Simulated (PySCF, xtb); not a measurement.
C3H12OSi2, SMILES CC[SiH2]C[SiH2]O.

GFN2-xTB in xtb at its own geometry gives an orbital gap of 5.86 eV and a dipole moment of 1.70 D.

The structure is a stationary point at B3LYP-D3(BJ)/def2-SVP. The structure was generated by enumeration, and PubChem lists no compound with its InChIKey, so it may never have been made. The values are those of a single conformer.

### Question
What does PBE/def2-TZVP in PySCF give? (The exact figures need the calculation; the answer reports its results.)

### Answer
gap 6.17 eV (levels -6.82 and -0.65 eV), dipole 1.92 D.
